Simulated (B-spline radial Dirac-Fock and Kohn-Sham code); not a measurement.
Model: Dirac-Fock (average of configuration) total-energy differences with a finite nucleus, the Breit interaction including its frequency dependence, and self-energy and vacuum-polarisation corrections. Program: a radial finite-basis atomic code. Free atoms and ions in their tabulated ground configurations, energies from the vacuum level.

Question: Order these levels by binding energy, lowest first.
A. Sn²⁺ 3p3/2
B. At⁷⁺ 4p1/2
C. Mg⁷⁺ 1s
D. Cr⁶⁺ 2p3/2
E. Er³⁺ 3d3/2
F. Po⁶⁺ 4p3/2

Answer: D (710.8 eV), A (744.5 eV), F (801.5 eV), B (1002.7 eV), E (1489.8 eV), C (1580.7 eV).

Values without a named source are computed, but for edge energies of neutral atoms, which are taken from tables.
